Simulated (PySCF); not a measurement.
Radial density of Rn (radon, neutral)

PBEsol, [Rn], closed-shell 1S. Calculation: PySCF 2.14, in aug-cc-pVQZ-PP with ECP60MDF; a scalar-relativistic core potential. This is the valence pseudo-density: the core potential removes the inner electrons and smooths the orbitals near the nucleus.

| r (bohr) | 4πr²ρ (e/bohr) |
| --- | --- |
| 0.00239 | 1.335e-05 |
| 0.00402 | 3.591e-05 |
| 0.00676 | 8.966e-05 |
| 0.0114 | 0.0001979 |
| 0.0191 | 0.0003836 |
| 0.0322 | 0.0005882 |
| 0.0541 | 0.0007479 |
| 0.0910 | 0.001416 |
| 0.153 | 0.008740 |
| 0.257 | 0.1369 |
| 0.433 | 3.583 |
| 0.728 | 23.89 |
| 1.22 | 13.39 |
| 2.06 | 5.073 |
| 3.46 | 1.138 |
| 5.83 | 0.04086 |
| 9.80 | 0.0001353 |

Energies and moments cover only the electrons outside the core potential. Spin-orbit coupling, which splits the p, d and f shells strongly at this Z, is absent.
